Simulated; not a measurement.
Results of a calculation; reference values are marked as such.
Hf0.5+, configuration [Xe] 4f14 5d2.5 6s1 (fractional occupations, a model configuration). Level of theory: Dirac Kohn-Sham, PBEsol, spin-unpolarised, spherical densities, point nucleus; open shells are shared between the two j in proportion to 2j + 1 (a radial shooting solver on a logarithmic mesh with Libxc functionals).

Normalised radial functions P(r) = r R(r) (large component), r in bohr:

```
   r/bohr * 4f5/2, o 4f7/2, + 6s1/2 (the largest magnitude, 1.24, reaches the edge; | marks zero, & curves that meet)
 0.003234                             &+
 0.003765                             &+
 0.004384                             &+
 0.005103                             &+
 0.005941                             &+
 0.006916                             &+
 0.008116                             &+
 0.009449                             &+
    0.011                             &+
  0.01281                             &+
  0.01491                             &+
  0.01735                             &+
   0.0202                             &
  0.02371                             &
   0.0276                            +&
  0.03213                            +&
  0.03741                            +&
  0.04355                           + &
   0.0507                           + &
  0.05949                           + |&
  0.06926                            +|&
  0.08063                            +| &
  0.09387                             +  &
   0.1093                             |+  &
   0.1272                             | +   &
   0.1493                             |  +    &
   0.1738                             | +        &
   0.2023                             | +           &
   0.2355                             +                o*
   0.2742                           + |                   o*
   0.3192                          +  |                      o*
   0.3746                         +   |                         &
   0.4361                          +  |                          &
   0.5077                            +|                         o*
    0.591                             | +                      &
   0.6881                             |   +                  &
    0.801                             |     +             &
   0.9325                             |     +         &
    1.094                             |    +       &
    1.274                             | +       &
    1.483                           + |      &
    1.727                       +     |    &
     2.01                   +         |  &
     2.34                 +           | &
    2.746               +             |&
    3.197                +            |&
    3.721                 +           &
    4.332                    +        &
    5.044                      +      &
    5.872                         +   &
     6.89                           + &
    8.021                            +&
    9.338                            +&
    10.87                             &
```

4f5/2: eigenvalue -20.169 eV, 0 radial nodes, <r> = 0.671 bohr, 90 % of the charge inside 1.14 bohr. 4f7/2: eigenvalue -18.425 eV, 0 radial nodes, <r> = 0.684 bohr, 90 % of the charge inside 1.16 bohr. 6s1/2: eigenvalue -7.670 eV, 5 radial nodes at r = 0.0227, 0.0904, 0.234, 0.542, 1.37 bohr, <r> = 3.35 bohr, 90 % of the charge inside 4.93 bohr.

The run behind this needed 0.26 s of wall time on one thread (processor not recorded).
